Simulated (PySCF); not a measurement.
C₃H₈OSi, SMILES C1([SiH3])(O)CC1. Atoms are numbered in the order given.

```xyz
13

O      0.0283     1.6645     0.0800
C     -0.2007     0.2710     0.0428
Si     1.3499    -0.7465    -0.2927
C     -1.2254    -0.1989     1.0420
C     -1.5724    -0.1855    -0.4214
H      0.1930     1.9590    -0.8264
H      1.0029    -2.1970    -0.3752
H      1.9474    -0.3146    -1.5931
H      2.3603    -0.5379     0.7831
H     -1.0784    -1.1576     1.5480
H     -1.6517     0.5910     1.6661
H     -1.6671    -1.1356    -0.9558
H     -2.2404     0.6076    -0.7691
```

Coordinates come from a B3LYP-D3(BJ)/def2-SVP optimisation. This is a generated structure with no PubChem entry under its InChIKey; it may be hypothetical. Other conformers were not sampled.

Two levels are set side by side: PBE/pcSseg-1 (PySCF) and PBE0/pcSseg-1 (PySCF). GIAO shifts against H2O (¹⁷O), TMS (²⁹Si), TMS (¹H), TMS (¹³C) at the same level; non-relativistic, no solvent, atoms listed together averaged. Differences are taken from unrounded values.

```
quantity                 PBE0
----------------------  -----
δ(¹⁷O) of O1 (ppm)       58.4
δ(¹³C) of C2 (ppm)       44.5
δ(²⁹Si) of Si3 (ppm)    -59.0
δ(¹³C) of C4, C5 (ppm)   17.1
δ(¹H) of H6 (ppm)        0.67
```

Q: What does PBE give, and how far is it from PBE0? (The exact figures need the calculation; the answer reports its results.)

A: 
```tsv
quantity	PBE	PBE minus PBE0
δ(¹⁷O) of O1 (ppm)	72.5	14.1
δ(¹³C) of C2 (ppm)	48.7	4.2
δ(²⁹Si) of Si3 (ppm)	-64.2	-5.1
δ(¹³C) of C4, C5 (ppm)	18.6	1.5
δ(¹H) of H6 (ppm)	0.57	-0.10
```

Rough cost on one machine, each run with all the roots and properties that it gave: PBE0 against PBE within a factor of 2.
